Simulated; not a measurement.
Reactions of Cl2H2NY (`[NH2][Y]([Cl])[Cl]`).

Computed with an electronic-structure code on PBE0-D4/def2-TZVP structures; ΔE is electronic, products minus reactants. CCSD(T)/CBS is the MP2 limit (def2-TZVPP, def2-QZVPP) plus CCSD(T) − MP2 in def2-TZVPP, frozen cores. This one scheme is used for every species. DFT in def2-TZVPP. Elements past krypton have def2 core potentials. For Y outer-core shells are correlated without core-valence functions, which leaves a few kJ/mol of doubt a bond. Each species was taken in one conformer, which may not be the lowest.

| reaction | r2SCAN-D4 (eV) | CCSD(T)/def2-SVP (eV) | ωB97X-V (eV) | LDA (SPW92) (eV) |
| --- | --- | --- | --- | --- |
| `[NH2][Y]([Cl])[Cl]` + CH₄ → `[CH3][Y]([Cl])[Cl]` + NH₃ | 1.42 | 1.60 | 1.41 | 1.40 |
| `[NH2][Y]([Cl])[Cl]` + HCl → `[Cl][Y]([Cl])[Cl]` + NH₃ | -1.25 | -1.21 | -1.23 | -1.13 |
| `[NH2][Y]([Cl])[Cl]` + NH₃ → `[NH2][Y]([NH2])[Cl]` + HCl | 1.43 | 1.41 | 1.41 | 1.30 |
| `[NH2][Y]([Cl])[Cl]` + H₂O → `[OH][Y]([Cl])[Cl]` + NH₃ | -0.78 | -0.88 | -0.82 | -0.76 |
| `[NH2][Y]([Cl])[Cl]` + CH₃OH → `C[O][Y]([NH2])[Cl]` + HCl | 0.55 | 0.39 | 0.53 | 0.43 |
| `[NH2][Y]([Cl])[Cl]` + H–F → `[NH2][Y]([F])[Cl]` + HCl | -0.01 | -0.10 | -0.04 | -0.05 |
| `[NH2][Y]([Cl])[Cl]` + H–F → `[F][Y]([Cl])[Cl]` + NH₃ | -1.32 | -1.36 | -1.34 | -1.23 |

Q: Give the CCSD(T)/CBS values in the same order. (Estimate.)

A: Computed: 1.38, -1.25, 1.41, -0.77, 0.53, 0.06, -1.24 eV.

Largest T1 diagnostic: 0.013, for `[NH2][Y]([F])[Cl]`.

Wall times of runs on species here (2 to 10 atoms): CCSD(T)/def2-SVP single point (14 runs), 0.1 to 39 s each; wB97X-V/def2-TZVPP single point (14 runs), 0.4 to 37 s each; PBE0-D4/def2-TZVP relaxation (14 runs), 0.65 s to 6.6 min each; PBE0-D4/def2-TZVP vibrational analysis (13 runs), 0.8 s to 9.1 min each. They ran on 2 to 4 threads of various AMD EPYC, Arm Neoverse and Intel Xeon processors (where recorded). Some hosts were shared, and the program was a development build.
